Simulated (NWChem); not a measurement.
```json
[
 {"": "A", "SMILES": "[OH][Cr](=[S])(=[S])[SH]", "formula": "CrH2S3O", "geometry optimised at": "PBE-D3(BJ)/def2-SVP"},
 {"": "B", "SMILES": "[Si@@H](C)(F)OC", "formula": "C2H7FOSi", "geometry optimised at": "PBE0/def2-SVP"},
 {"": "C", "SMILES": "F[Si](F)(F)[SiH3]", "formula": "Si2H3F3", "geometry optimised at": "PBE0/def2-SVP"},
 {"": "D", "SMILES": "[OH][In]([I])[I]", "formula": "InHOI2", "geometry optimised at": "PBE0/def2-SVP"}
]
```

Question: Rank by dipole moment, lowest first, as NWChem gives it at Hartree-Fock/def2-SVPD; def2 core potentials past Kr. Flexible species stand in one conformer each, which need not be the lowest.

Answer: D (1.22 D), A (1.80 D), B (2.16 D), C (2.64 D)
